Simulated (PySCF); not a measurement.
In(F)3(AsH3) (AsF3H3In), SMILES [AsH3].[F][In]([F])[F] (of its parts, which are bonded in the computed structure), neutral, multiplicity 1.

The structure is a stationary point at PBE-D3(BJ)/def2-SVP. The structure was generated by enumeration; whether it is a known compound was not checked. The def2 effective core potentials stand for the cores of In; spin–orbit coupling is left out.

These are PBE-D3(BJ)/def2-SVP in PySCF values and carry that method's errors.

Frequencies are harmonic and unscaled.

Modes within 1.5 cm⁻¹ of each other (mostly degenerate sets) share a row, with their intensities summed.

```csv
mode,ν (cm⁻¹),IR (km/mol),moving atoms (share of kinetic energy)
1–2,11,0.1,"F 77 %, As 10 %"
3,54,0.0,H 98 %
4–5,110,36.6,"F 87 %, In 13 %"
6,117,11.6,"As 50 %, F 46 %"
7,143,77.5,"In 52 %, F 32 %, As 15 %"
8–9,270,4.4,H 90 %
10,553,18.3,F 99 %
11–12,599,106.4,"F 81 %, In 19 %"
13,867,89.3,H 96 %
14–15,974,11.8,H 99 %
16,2206,40.6,H 99 %
17–18,2238,42.5,H 99 %
```
